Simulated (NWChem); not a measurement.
System: InAsH$_{6}$; SMILES of its parts [AsH3].[InH3]

```xyz
8

In    -0.0051     1.2377    -0.0082
H      1.0610     1.2422     1.3659
H      0.6468     1.5157    -1.5967
H     -1.7221     1.3581     0.2420
As    -0.0193    -1.6718    -0.2814
H      1.2609    -2.4285    -0.5666
H     -0.8483    -2.3400    -1.3581
H     -0.4833    -2.5566     0.8563
```
Atoms are numbered in this order, from 1.

Level: PBE0/def2-SVP with def2 effective core potentials on In (NWChem), optimised geometry, unscaled harmonic frequencies. def2 effective core potentials on In; no spin-orbit coupling.

### Question
List the harmonic frequencies with IR intensities, and the thermochemistry.

### Answer
```json
[
 {"frequency (cm⁻¹)": "78", "IR intensity (km/mol)": "0.0"},
 {"frequency (cm⁻¹)": "106", "IR intensity (km/mol)": "5.3"},
 {"frequency (cm⁻¹)": "168", "IR intensity (km/mol)": "0.2"},
 {"frequency (cm⁻¹)": "176", "IR intensity (km/mol)": "0.1"},
 {"frequency (cm⁻¹)": "374", "IR intensity (km/mol)": "5.3"},
 {"frequency (cm⁻¹)": "375", "IR intensity (km/mol)": "5.8"},
 {"frequency (cm⁻¹)": "601", "IR intensity (km/mol)": "374.0"},
 {"frequency (cm⁻¹)": "609", "IR intensity (km/mol)": "132.2"},
 {"frequency (cm⁻¹)": "615", "IR intensity (km/mol)": "138.7"},
 {"frequency (cm⁻¹)": "912", "IR intensity (km/mol)": "85.2"},
 {"frequency (cm⁻¹)": "1019", "IR intensity (km/mol)": "8.5"},
 {"frequency (cm⁻¹)": "1019", "IR intensity (km/mol)": "9.1"},
 {"frequency (cm⁻¹)": "1751", "IR intensity (km/mol)": "293.6"},
 {"frequency (cm⁻¹)": "1762", "IR intensity (km/mol)": "290.4"},
 {"frequency (cm⁻¹)": "1773", "IR intensity (km/mol)": "25.4"},
 {"frequency (cm⁻¹)": "2271", "IR intensity (km/mol)": "75.2"},
 {"frequency (cm⁻¹)": "2294", "IR intensity (km/mol)": "44.2"},
 {"frequency (cm⁻¹)": "2296", "IR intensity (km/mol)": "44.9"}
]
```

The zero-point energy comes out as 26.0 kcal/mol, the thermal correction to the enthalpy at 298.15 K (with zero-point energy) comes out as 30.9 kcal/mol and the heat capacity Cv is 21.0 cal/(mol K). The entropy at 298.15 K and 1 atm (symmetry number 3) is 81.6 cal/(mol K).

Rigid rotor and harmonic oscillator; modes under 100 cm⁻¹ make the entropy uncertain.
